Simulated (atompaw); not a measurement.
## Scattering properties, PAW (atompaw) potential for cobalt

| Item | Value |
| --- | --- |
| Element | cobalt |
| Generator | atompaw 4.2.0.5 |
| Type | PAW |
| Functional | PBE |
| Relativity | scalar-relativistic |
| Frozen core | [Ne] |
| Valence charge | 17 |
| Reference configuration | 3s2 3p6 3d7 4s0.5 4p0 (charge +1.5) |
| Partial waves | 3s (bound): rc 1.25 bohr; 4s (bound): rc 1.65 bohr; 3p (bound): rc 1.10 bohr; 4p (bound, empty): rc 1.65 bohr; 3d (bound): rc 1.20 bohr; 3d channel at -1.15 Ry: rc 1.65 bohr |
| Local potential | bessel scheme, radius 1.60 bohr |
| Core correction | smooth core density matched at 0.85 bohr |
| Augmentation charge | gaussian compensation charge, radius 1.25 bohr; PAW radius 1.65 bohr; waves and projectors: custom rrkj vanderbiltortho |

The phase is arctan(r·u′/u) with u = r·R(r), unwrapped; energies in Ry, scanned from -11 to 5 Ry. A pole is an energy at which the radial function vanishes at the test radius. The pseudo phase is shifted by a multiple of π to meet the all-electron one at the reference energy, and phase errors are pseudo minus all-electron; the curves can meet again beyond the range given. Levels narrower than the energy grid can be missing from the lists of poles.

| channel | radius (bohr) | reference energy (Ry) | poles, all-electron | poles, pseudo | unbroken range about the reference energy with phases within 0.05 rad | phase error 1 Ry above the reference energy (rad) |
| --- | --- | --- | --- | --- | --- | --- |
| s | 1.66 | -1.23 | -8.31 | -8.31 | the whole range | +0.001 |
| p | 1.66 | -0.81 | -5.48 | -5.48 | the whole range | -0.001 |
| d | 1.66 | -1.61 | -0.85 | -0.85 | the whole range | +0.000 |

Phases in the p channel:

| E (Ry) | all-electron | pseudo |
| --- | --- | --- |
| -11.00 | 1.358 | 1.357 |
| -10.52 | 1.350 | 1.349 |
| -10.04 | 1.341 | 1.340 |
| -9.56 | 1.330 | 1.329 |
| -9.08 | 1.317 | 1.317 |
| -8.60 | 1.301 | 1.300 |
| -8.12 | 1.279 | 1.278 |
| -7.64 | 1.247 | 1.246 |
| -7.16 | 1.192 | 1.190 |
| -6.68 | 1.058 | 1.056 |
| -6.20 | 0.257 | 0.254 |
| -5.72 | -1.420 | -1.420 |
| -5.24 | -1.644 | -1.644 |
| -4.76 | -1.722 | -1.722 |
| -4.28 | -1.768 | -1.768 |
| -3.80 | -1.802 | -1.803 |
| -3.32 | -1.834 | -1.834 |
| -2.84 | -1.865 | -1.865 |
| -2.36 | -1.898 | -1.898 |
| -1.88 | -1.936 | -1.936 |
| -1.40 | -1.982 | -1.982 |
| -0.92 | -2.039 | -2.039 |
| -0.44 | -2.113 | -2.114 |
| 0.04 | -2.216 | -2.216 |
| 0.52 | -2.363 | -2.364 |
| 1.00 | -2.582 | -2.587 |
| 1.48 | -2.905 | -2.916 |
| 1.96 | -3.315 | -3.333 |
| 2.44 | -3.702 | -3.724 |
| 2.92 | -3.987 | -4.007 |
| 3.40 | -4.177 | -4.195 |
| 3.88 | -4.305 | -4.321 |
| 4.36 | -4.395 | -4.410 |
| 4.84 | -4.462 | -4.476 |

Cost: the atompaw run behind this took 2.7 s (wall time) on one thread (processor not recorded).
